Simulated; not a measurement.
Species: the caesium ion Cs+. Configuration: [Xe].

Method: scalar-relativistic Kohn-Sham, PBE, spin-polarised, spherical densities, finite nucleus; Fermi nuclear charge, rms radius 4.8041 fm; computed with a radial shooting solver on a logarithmic mesh with Libxc functionals.

Energy parts (eV):
total: -211881.25
kinetic: 223223.61
electron-nucleus: -512441.63
Hartree: 82558.29
exchange-correlation: -5221.51

Orbitals (lengths in bohr, moments of r in powers of bohr; r(max) is where P^2 peaks):
orbital  occ.  eigenvalue (eV)   r(max)
1s          2        -35802.03  0.01678
2s          2        -5620.448  0.09488
2p          6        -5042.558  0.07619
3s          2        -1172.623   0.2725
3p          6        -986.6284   0.2666
3d         10        -713.5861   0.2204
4s          2        -225.5199   0.6426
4p          6        -166.0560   0.6730
4d         10         -79.4895   0.7207
5s          2         -31.9359    1.544
5p          6         -18.6706    1.779

The highest occupied level is 5p at -18.671 eV. The electron density at the nucleus is 3.065e+05 e/bohr^3 (large components only).

Timing: the run behind this took 0.22 s on one thread (processor not recorded).
